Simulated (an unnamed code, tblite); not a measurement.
Cost and result up the ladder for In₅O₁₂H₉ (26 atoms). The state is a singlet with charge 0. Geometry: PBE-D4/def2-SVP.

```xyz
26

In    0.405   -1.040    1.277
In   -1.312    1.627   -0.047
In    2.325    1.227   -0.710
In   -1.597   -1.873   -1.154
In   -0.726    1.314    3.647
O    -1.145    1.982   -2.039
O    -2.143    2.256    1.748
O     2.123   -0.898   -0.028
O     0.841    1.054    1.888
O     4.098    1.103    0.285
O     1.670    1.861   -2.485
O    -0.034   -2.836    0.069
O     0.753    1.905    0.684
O    -3.131   -3.127   -1.543
O    -0.051   -1.084    3.315
O    -1.432   -0.424    0.368
O    -0.898   -0.657   -2.663
H    -1.144    1.043   -2.407
H    -2.154    3.231    1.831
H     2.961   -0.809    0.489
H     4.036    1.689    1.066
H     0.685    1.994   -2.381
H     0.787   -2.965   -0.452
H    -3.231   -3.742   -0.789
H    -0.608   -1.837    3.593
H    -1.080   -0.993   -3.560
```

The unnamed code on 2 threads of AMD EPYC 7R13 on a shared host and a share (18 GiB) of an NVIDIA H100 80GB HBM3; xTB runs through tblite. Times are rough, summed over both states, and most runs start from the orbitals of an earlier one. PBE0-D4/def2-TZVP serves as the yardstick here, not as an exact answer. The other state is a doublet.

In the def2 sets In takes a core potential; there is no spin–orbit coupling. The xTB rows come from tblite. Single mean-field runs in def2-TZVP are fitted with def2-universal-jkfit. The structure holds one bond between oxygen atoms, so isomers without such links may lie far lower. HOMO above LUMO, or a gap near zero within one spin, warns that the state may not be the lowest or that an electron is smeared out.

Raw xTB energies of ions are shifted by several eV.

```json
{"level": "GFN2-xTB", "functions": "102", "wall time": "–", "vertical IE (eV)": "13.72", "difference from PBE0-D4/def2-TZVP (eV)": "5.29", "remarks": "–"}
{"level": "GFN1-xTB", "functions": "111", "wall time": "–", "vertical IE (eV)": "12.52", "difference from PBE0-D4/def2-TZVP (eV)": "4.09", "remarks": "–"}
{"level": "PBE0-D4/def2-TZVP", "functions": "676", "wall time": "16 s", "vertical IE (eV)": "8.43", "difference from PBE0-D4/def2-TZVP (eV)": "0.00", "remarks": "–"}
{"level": "PBE-D4/def2-TZVP (with forces)", "functions": "676", "wall time": "20 s", "vertical IE (eV)": "7.98", "difference from PBE0-D4/def2-TZVP (eV)": "-0.45", "remarks": "gap within one spin near zero (+1 doublet)"}
{"level": "B97M-V/def2-TZVP", "functions": "676", "wall time": "27 s", "vertical IE (eV)": "8.15", "difference from PBE0-D4/def2-TZVP (eV)": "-0.28", "remarks": "gap within one spin near zero (+1 doublet)"}
```
